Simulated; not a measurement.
All-electron atom: Cn in [Rn] 5f14 6d10 7s2 (a chosen configuration; the ground configuration is not known). All-electron calculation, Dirac Kohn-Sham, AM05, spin-unpolarised, spherical densities, finite nucleus; Fermi nuclear charge, rms radius 6.07 fm (estimated from 0.836 A^(1/3) + 0.57 fm). Program: a radial shooting solver on a logarithmic mesh with Libxc functionals.

X-ray form factor f0, the Fourier transform of the density (f0(0) = 112):

sin(theta)/lambda (1/angstrom)  f0 (electrons)
0.05                                   110.599
0.1                                    106.846
0.15                                   101.733
0.2                                     96.176
0.25                                    90.730
0.3                                     85.631
0.4                                     76.629
0.5                                     69.026
0.6                                     62.552
0.8                                     52.264
1                                       44.703
1.25                                    37.879
1.5                                     32.802
2                                       25.015

Run time: the run behind this took 0.56 s on one thread of Intel Xeon Platinum 8259CL. The host was shared with other jobs, which can slow a run.
